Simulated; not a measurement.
Species: Sg6+. Configuration: [Rn] 5f14. Method: scalar-relativistic Kohn-Sham, Slater X-alpha with alpha = 0.85, spin-polarised, spherical densities, point nucleus; computed with a radial shooting solver on a logarithmic mesh with Libxc functionals.

Unscreened Slater integrals over Kohn-Sham orbitals (cm^-1). They are taken over the spin-up orbitals.

| integral | value |
|---|---|
| F0(5f,5f) | 237450 |
| F2(5f,5f) | 120320 |
| F4(5f,5f) | 79712 |
| F6(5f,5f) | 59005 |
| F0(5f,6p) | 175810 |
| F2(5f,6p) | 73596 |
| G2(5f,6p) | 39308 |
| G4(5f,6p) | 30668 |
| F0(5f,6s) | 204090 |
| G3(5f,6s) | 57364 |
| F0(5f,5d) | 263250 |
| F2(5f,5d) | 131550 |
| F4(5f,5d) | 87132 |
| G1(5f,5d) | 161790 |
| G3(5f,5d) | 101180 |
| G5(5f,5d) | 72712 |
| F0(6p,6p) | 151900 |
| F2(6p,6p) | 83940 |
| F0(6p,6s) | 165580 |
| G1(6p,6s) | 99960 |
| F0(6p,5d) | 183990 |
| F2(6p,5d) | 62607 |
| G1(6p,5d) | 17328 |
| G3(6p,5d) | 16973 |
| F0(6s,6s) | 186380 |
| F0(6s,5d) | 217750 |
| G2(6s,5d) | 39009 |
| F0(5d,5d) | 299820 |
| F2(5d,5d) | 158240 |
| F4(5d,5d) | 108280 |

Run time: the run behind this took 0.33 s on one thread (processor not recorded).
